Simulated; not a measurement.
Reactions of C2H7BGeO, SMILES `BC(=C)[O][GeH3]`.

Gas-phase electronic energies from the program, PBE0-D4/def2-TZVP geometries. CCSD(T)/CBS adds triple-zeta CCSD(T) − MP2 to the extrapolated MP2 energy (def2 sets, frozen cores). This one scheme is used for every species. DFT in def2-TZVPP. B3LYP here is the variant with VWN-RPA as its local correlation; programs differ in this. For Ga, Ge outer-core shells are correlated without core-valence functions, which leaves a few kJ/mol of doubt a bond. Scalar relativity is left out up to krypton. One conformer a species, not always the lowest.

```json
{"reaction": "`BC(=C)[O][GeH3]` + `C=N` → `C=[N][GeH3]` + `BC(=C)O`", "B3LYP-D4 (kJ/mol)": "20", "ωB97X-V (kJ/mol)": "21", "CCSD(T)/CBS(def2) (kJ/mol)": "21"}
{"reaction": "`BC(=C)[O][GeH3]` + `O[SiH2]F` → `BC(=C)O[SiH2]F` + `[OH][GeH3]`", "B3LYP-D4 (kJ/mol)": "12", "ωB97X-V (kJ/mol)": "12", "CCSD(T)/CBS(def2) (kJ/mol)": "14"}
{"reaction": "`BC(=C)[O][GeH3]` + H₂S → `[SH][GeH3]` + `BC(=C)O`", "B3LYP-D4 (kJ/mol)": "-24", "ωB97X-V (kJ/mol)": "-24", "CCSD(T)/CBS(def2) (kJ/mol)": "-24"}
{"reaction": "`BC(=C)[O][GeH3]` + `NB(O)Cl` → `NB(Cl)[O][GeH3]` + `BC(=C)O`", "B3LYP-D4 (kJ/mol)": "0", "ωB97X-V (kJ/mol)": "0", "CCSD(T)/CBS(def2) (kJ/mol)": "1"}
{"reaction": "`BC(=C)[O][GeH3]` + CH₃SH → `BC(=C)SC` + `[OH][GeH3]`", "B3LYP-D4 (kJ/mol)": "-22", "ωB97X-V (kJ/mol)": "-22", "CCSD(T)/CBS(def2) (kJ/mol)": "-29"}
{"reaction": "`BC(=C)[O][GeH3]` + H–F → `[F][GeH3]` + `BC(=C)O`", "B3LYP-D4 (kJ/mol)": "-39", "ωB97X-V (kJ/mol)": "-42", "CCSD(T)/CBS(def2) (kJ/mol)": "-30"}
{"reaction": "`BC(=C)[O][GeH3]` + `OC(O)=S` → `OC(=S)[O][GeH3]` + `BC(=C)O`", "B3LYP-D4 (kJ/mol)": "-16", "ωB97X-V (kJ/mol)": "-15", "CCSD(T)/CBS(def2) (kJ/mol)": "-15"}
{"reaction": "`BC(=C)[O][GeH3]` + `[CH3][GaH2]` → `[GaH2][CH2][GeH3]` + `BC(=C)O`", "B3LYP-D4 (kJ/mol)": "28", "ωB97X-V (kJ/mol)": "26", "CCSD(T)/CBS(def2) (kJ/mol)": "19"}
```

Largest T1 diagnostic: 0.016, for `OC(O)=S`.

Wall-clock times of runs on species here (2 to 12 atoms): PBE0-D4/def2-TZVPP single point (19 runs), 0.15 to 15 s each; B3LYP-D4/def2-TZVPP single point (19 runs), 0.25 to 17 s each; wB97X-V/def2-TZVPP single point (19 runs), 0.4 to 32 s each; PBE0-D4/def2-TZVP relaxation (19 runs), 0.6 to 92 s each; CCSD(T)/def2-TZVPP single point (19 runs), 0.25 s to 3.8 min each; PBE0-D4/def2-TZVP vibrational analysis (15 runs), 1.2 s to 6.5 min each. They ran on 2 to 4 threads of various AMD EPYC, Arm Neoverse and Intel Xeon processors (where recorded). Some hosts were shared with other jobs. The program was a development build.
